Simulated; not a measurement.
Series: Si29H36 with surface Si-H replaced by Si-Cl, the Cl spread over the 12 monohydride sites only (SiH2 sites left unchanged). Gas-phase values, no solvent. Each species was relaxed from one start; no search for lower structures was made at this level.

Method: PBE0-D3(BJ)/def2-SVP // PBE-D3(BJ)/def2-SVP run with an electronic-structure code. All candidates: neutral, multiplicity 1.

The dipole moment is 0.00 D, the HOMO is -7.32 eV and the LUMO is -2.15 eV.

Identify which member has these values.
A. Si29H27(Cl)9 nanodot, groups spread as far apart as possible
B. Si29H32(Cl)4 nanodot, groups spread as far apart as possible
C. Si29H34(Cl)2 nanodot, groups spread as far apart as possible
D. Si29H36 nanodot

B, Si29H32(Cl)4 nanodot, groups spread as far apart as possible. The others give Si29H34(Cl)2 nanodot, groups spread as far apart as possible: 1.36 D, -7.20 eV, -2.04 eV; Si29H27(Cl)9 nanodot, groups spread as far apart as possible: 2.65 D, -7.35 eV, -2.71 eV; Si29H36 nanodot: 0.00 D, -7.17 eV, -1.82 eV
